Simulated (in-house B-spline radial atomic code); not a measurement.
A run on Tb⁻ that did not converge. Method: scalar-relativistic (X2C) wB97X, spin-polarised, spherical fractional occupations, Fermi nucleus of rms radius 5.06 fm; computed with an all-electron radial atomic-structure program (B-spline basis).

Command:
```bash
python run_scf.py task.json out
```
Settings (nuclear radius in fm, mass in u):
```
Z                65
configuration    [Xe] 4f10 6s2
hamiltonian      x2c
method           wb97x
spin_polarised   True
nucleus          fermi
rms_radius       5.06
atomic_mass      158.92535
speed_of_light   137.035999084
```

First and last ten iterations of the last attempt (damped for 15 steps, keeping 80 % of the old Fock matrix, then DIIS):
```
 iter        energy (Eh)    residual
    1      -11664.459529    7.01e-01
    2      -11661.974445    1.30e+00
    3      -11684.776889    8.38e-01
    4      -11697.115912    5.08e-01
    5      -11703.351461    3.21e-01
    6      -11706.265643    2.12e-01
    7      -11707.529223    1.30e-01
    8      -11708.059975    8.20e-02
    9      -11708.308542    6.37e-02
   10      -11706.741199    1.74e-01
  111      -11708.789948    1.58e-02
  112      -11708.814492    4.62e-03
  113      -11708.812868    6.78e-03
  114      -11708.706694    3.01e-02
  115      -11708.706643    3.11e-02
  116      -11708.723922    2.87e-02
  117      -11708.711151    3.06e-02
  118      -11708.687315    3.37e-02
  119      -11708.767983    2.16e-02
  120      -11708.521093    5.03e-02
 not converged after 120 iterations
```

The smallest residual met was 1.5e-03; the threshold is about 6e-07. No energy from this run should be used.Radii and densities under X2C are those of the two-component orbitals, without the picture-change correction, which makes inner s shells of heavy atoms about 5 % too small.

Time and hardware: the run behind this lasted 42 s of wall time on one thread (processor not recorded).
